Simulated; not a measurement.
Reactions of CH9GeNSi, SMILES `C[SiH2][NH][GeH3]`.

Gas-phase electronic energies from the program, PBE0-D4/def2-TZVP geometries. CCSD(T)/CBS is the MP2 limit (def2-TZVPP, def2-QZVPP) plus CCSD(T) − MP2 in def2-TZVPP, frozen cores. This one scheme is used for every species. DFT in def2-TZVPP. Triplets are unrestricted, without spin–orbit coupling. For Ge outer-core shells are correlated without core-valence functions, which leaves a few kJ/mol of doubt a bond. Scalar relativity is left out up to krypton. Each species was taken in one conformer, which may not be the lowest.

```json
{"reaction": "`C[SiH2][NH][GeH3]` + CH₃SH → `C[S][GeH3]` + `C[SiH2]N`", "MP2/CBS(def2) (kcal/mol)": "-8.5", "r2SCAN-D4 (kcal/mol)": "-9.3", "CCSD(T)/CBS(def2) (kcal/mol)": "-7.8"}
{"reaction": "`C[SiH2][NH][GeH3]` → `C[NH][GeH2][SiH3]`", "MP2/CBS(def2) (kcal/mol)": "32.8", "r2SCAN-D4 (kcal/mol)": "29.6", "CCSD(T)/CBS(def2) (kcal/mol)": "30.6"}
{"reaction": "`C[SiH2][NH][GeH3]` + H₂ → `[SiH3][NH][GeH3]` + CH₄", "MP2/CBS(def2) (kcal/mol)": "-3.9", "r2SCAN-D4 (kcal/mol)": "-4.7", "CCSD(T)/CBS(def2) (kcal/mol)": "-5.0"}
{"reaction": "`C[SiH2][NH][GeH3]` + `CN[SiH2]F` → `C[N]([GeH3])[SiH2]F` + `C[SiH2]N`", "MP2/CBS(def2) (kcal/mol)": "0.0", "r2SCAN-D4 (kcal/mol)": "0.8", "CCSD(T)/CBS(def2) (kcal/mol)": "0.4"}
{"reaction": "`C[SiH2][NH][GeH3]` → `[CH2]` (triplet) + `[SiH3][NH][GeH3]`", "MP2/CBS(def2) (kcal/mol)": "118.7", "r2SCAN-D4 (kcal/mol)": "110.4", "CCSD(T)/CBS(def2) (kcal/mol)": "115.3"}
```

Largest T1 diagnostic: 0.012, for `C[N]([GeH3])[SiH2]F`.

Wall-clock times of runs on species here (2 to 13 atoms): PBE0-D4/def2-TZVPP single point (11 runs), 0.05 to 11 s each on 2 to 4 threads, plus one NVIDIA H100 GPU for one of the runs; PBE0-D4/def2-TZVP vibrational analysis (10 runs), 0.15 s to 3.2 min each on 2 to 4 threads, plus one NVIDIA H100 GPU for one of the runs. They ran on various AMD EPYC, Arm Neoverse and Intel Xeon processors (where recorded). Some hosts and some GPUs were shared with other jobs. The program was a development build.
